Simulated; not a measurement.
All-electron atom: Cf92+ in [He] 2s2 2p2 (the NIST ground configuration). All-electron calculation, Dirac Kohn-Sham, BLYP, spin-unpolarised, spherical densities, point nucleus; open shells are shared between the two j in proportion to 2j + 1. Program: a radial shooting solver on a logarithmic mesh with Libxc functionals.

Unscreened Slater integrals over Kohn-Sham orbitals (hartree). Large and small components are both included. Empty in this configuration: 3s1/2.

F0(2p3/2,2p3/2): 18.192
F2(2p3/2,2p3/2): 8.6566
F0(2p3/2,2p1/2): 20.156
G2(2p3/2,2p1/2): 8.0387
F0(2p3/2,2s1/2): 18.101
G1(2p3/2,2s1/2): 10.224
F0(2p3/2,1s1/2): 24.815
G1(2p3/2,1s1/2): 3.9102
F0(2p3/2,3s1/2): 9.6206
G1(2p3/2,3s1/2): 1.0218
F0(2p1/2,2p1/2): 23.243
F0(2p1/2,2s1/2): 20.164
G1(2p1/2,2s1/2): 9.6107
F0(2p1/2,1s1/2): 32.899
G1(2p1/2,1s1/2): 5.0145
F0(2p1/2,3s1/2): 10.094
G1(2p1/2,3s1/2): 1.0462
F0(2s1/2,2s1/2): 18.379
F0(2s1/2,1s1/2): 27.314
G0(2s1/2,1s1/2): 3.8836
F0(2s1/2,3s1/2): 9.6960
G0(2s1/2,3s1/2): 1.0315
F0(1s1/2,1s1/2): 78.345
F0(1s1/2,3s1/2): 11.932
G0(1s1/2,3s1/2): 0.94626
F0(3s1/2,3s1/2): 7.4242

The run behind this took 0.05 s (wall time) on one thread (processor not recorded).
